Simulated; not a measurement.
Species: Po I. Configuration: [Hg] 6p4. Calculated with a radial shooting solver on a logarithmic mesh with Libxc functionals: scalar-relativistic Kohn-Sham, PBE, spin-polarised, spherical densities, point nucleus; open shells are filled with parallel spins first (spin-orbit coupling, left out, can overturn this in heavy ions).

Radial electron density D(r) = 4 pi r^2 rho(r):

```
   r/bohr * D(r) (the largest magnitude, 159, reaches the edge; | marks zero)
 0.001105 |     *
 0.001497 |       *
 0.002045 |            *
 0.002772 |                 *
 0.003787 |                        *
 0.005132 |                               *
 0.007011 |                                     *
 0.009502 |                                        *
  0.01288 |                                       *
  0.01759 |                                    *
  0.02384 |                                     *
  0.03257 |                                             *
  0.04415 |                                                      *
  0.06031 |                                                   *
  0.08174 |                                           *
   0.1117 |                                                *
   0.1513 |                                                 *
   0.2051 |                                 *
   0.2802 |                               *
   0.3798 |                                 *
   0.5188 |                  *
   0.7031 |          *
   0.9606 |       *
    1.302 |   *
    1.779 | *
     2.41 |*
    3.267 *
    4.463 *
    6.048 *
    8.263 *
```

D(r) has 4 maxima, at r = 0.0101, 0.0478, 0.133, 0.340 bohr, and minima at 0.0198, 0.0851, 0.241 bohr, inside which lie 1.86, 10.92, 30.03 electrons.

The calculation behind this took 0.33 s of wall time on one thread (processor not recorded).
